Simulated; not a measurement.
Species: Am VII. Configuration: [Rn] 5f3.

Calculated with a radial shooting solver on a logarithmic mesh with Libxc functionals: Dirac Kohn-Sham, BLYP, spin-unpolarised, spherical densities, finite nucleus; open shells fill j = l - 1/2 first; Fermi nuclear charge, rms radius 5.9048 fm.

Energy parts (Ry):
total: -60980.4031
kinetic: 75915.7687
electron-nucleus: -157991.1960
Hartree: 22107.8679
exchange-correlation: -1012.8438

Orbitals (lengths in bohr, moments of r in powers of bohr):
orbital  occ.  eigenvalue (Ry)   <1/r>       <r^4>
1s1/2       2        -9199.734   129.8   1.652e-07
2s1/2       2        -1744.384   33.07  0.00002204
2p1/2       2        -1686.327   33.08  0.00001244
2p3/2       4        -1355.960   23.65  0.00002483
3s1/2       2        -449.4304   11.99   0.0007824
3p1/2       2        -422.4857   11.91   0.0006579
3p3/2       4        -345.7285   9.417    0.001087
3d3/2       4        -302.7054   9.321   0.0006823
3d5/2       6        -287.4146   8.834   0.0007863
4s1/2       2        -121.0890   5.147     0.01561
4p1/2       2        -108.7304   5.041     0.01573
4p3/2       4        -88.38325   4.184     0.02472
4d3/2       4        -68.63269   4.008     0.02543
4d5/2       6        -64.92916   3.836     0.02875
4f5/2       6        -38.93991   3.583     0.02889
4f7/2       8        -37.94739   3.519     0.03064
5s1/2       2        -31.85225   2.314      0.2671
5p1/2       2        -26.90345   2.205      0.3138
5p3/2       4        -21.84742   1.886      0.4926
5d3/2       4        -14.52208   1.675      0.7737
5d5/2       6        -13.75329   1.611      0.8791
5f5/2       3         -5.77605   1.186       3.347
5f7/2       0         -5.65934   1.163       3.583
6s1/2       2         -9.05280   1.028       5.087
6p1/2       2         -7.45618  0.9378       7.168
6p3/2       4         -6.42106  0.8157       11.27

The highest occupied level is 5f5/2 at -78.587 eV. The electron density at the nucleus is 7.886e+06 e/bohr^3. The density falls to 0.001 e/bohr^3 at r = 3.11 bohr. Summed over all electrons, <r^2> = 40.07 bohr^2, which gives a Langevin (diamagnetic) susceptibility term of -31.7 x 10^-6 cm^3/mol. For comparison, the ionisation energy in NIST's Atomic Spectra Database is 95 eV (theoretical). In exact Kohn-Sham theory the highest level is minus the ionisation energy, but local and semilocal functionals leave it too shallow, through self-interaction and a potential that decays too fast; potentials with the right tail come closer.

Beside tabulated values, note that spin-unpolarised runs miss the spin-polarisation part of the exchange energy of open shells.

The run behind this took 0.2 s on one thread (processor not recorded).
